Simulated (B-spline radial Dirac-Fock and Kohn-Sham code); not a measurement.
**Pa³⁷⁺: scattering cross sections and density moments**

System: Pa³⁷⁺ in the configuration 1s2 2s2 2p6 3s2 3p6 3d10 4s2 4p6 4d10 4f8.

The computed values come from a radial atomic solver: configuration-average Dirac-Fock orbitals.

| Item | Value |
| --- | --- |
| Sum of ⟨r⟩ | 11.71 bohr |
| Sum of ⟨r²⟩ | 3.752 bohr² |
| Sum of ⟨1/r⟩ | 720.51 per bohr |
| Langevin diamagnetic susceptibility | -2.97 × 10⁻⁶ cm³/mol |
| Lamb shielding (α²/3)Σ⟨1/r⟩ | 12790 ppm |

Coherent scattering is the Thomson cross section weighted by f₀², without anomalous dispersion; incoherent scattering is Klein-Nishina weighted by S. The Lamb formula is the non-relativistic shielding expression. Electron correlation is left out. A dash stands where the photon energy is too low for the impulse approximation behind that column.

```csv
hν (keV),coherent (b),incoherent (b),incoherent per electron (b)
2,1914,–,–
10,1444,–,–
20,817.5,8.274,0.153
50,256.8,16.40,0.304
100,86.88,19.64,0.364
200,26.41,19.08,0.353
500,4.959,14.90,0.276
1000,1.315,11.19,0.207
```

Incoherent scattering overtakes coherent scattering between 200 and 500 keV.
